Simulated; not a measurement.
The numbers below are computed, except where a source is named.
Polarisability of neutral nobelium, [Rn] 5f14 7s2, at imaginary frequency. Level of theory: scalar-relativistic Kohn-Sham, LDA (Slater exchange, Perdew-Wang correlation), spin-polarised, spherical densities, finite nucleus; Fermi nuclear charge, rms radius 5.9 fm (estimated from 0.836 A^(1/3) + 0.57 fm) (a radial shooting solver on a logarithmic mesh with Libxc functionals). Response by self-consistent Sternheimer equations with the Hartree and adiabatic LDA kernel, the relativistic mass of each level held fixed and spin-orbit coupling left out.

w (hartree),alpha1(iw) (bohr^3),alpha2(iw) (bohr^5)
0.00266,101.3,1919
0.0143,100.5,1905
0.0360,96.04,1828
0.0697,84.31,1618
0.118,65.20,1260
0.186,44.72,855.0
0.280,28.62,523.1
0.413,18.05,300.3
0.605,11.58,165.6
0.892,7.556,88.21
1.35,4.839,44.98
2.12,2.875,21.27
3.59,1.472,8.717
6.94,0.5691,2.728
17.5,0.1265,0.4904

Static values: alpha1 = 101.3 bohr^3 (15.02 angstrom^3; uncoupled 175.0), alpha2 = 1920 bohr^5, alpha3 = 39820 bohr^7. C6 = 1337, C8 = 124000, triple-dipole C9 = 94900 atomic units. One-pole (London) frequency 4 C6 / (3 alpha1^2) = 0.174 hartree, against 0.159 for minus the highest occupied eigenvalue. Recommended static value: 110 bohr^3 (Schwerdtfeger and Nagle, 2023 table).

Cost: the run behind this took 2.3 s of wall time on one thread (processor not recorded).
